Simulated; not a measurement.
The input:
Input:
```yaml
crystal:
  periodic: [false, false, false]
  atoms:
    - {symbol: O, position_ang: [-1.30858110, 0.55019170, 0.03169236]}
    - {symbol: Se, position_ang: [0.01459899, -0.28855533, -0.02417049]}
    - {symbol: O, position_ang: [1.24653537, 0.67616846, 0.07103224]}
basis:
  gaussian:
    orbitals: 3-21G.json
hamiltonian:
  xc: r2scan
```
The basis file holds 3-21G in the JSON format of the Basis Set Exchange.

### Question
What does this run give for the number of basis functions, total energy?

### Answer

The number of basis functions is 41 (the d shell of Se counts as six Cartesian functions) and the total energy is -2539.5150 Eh.
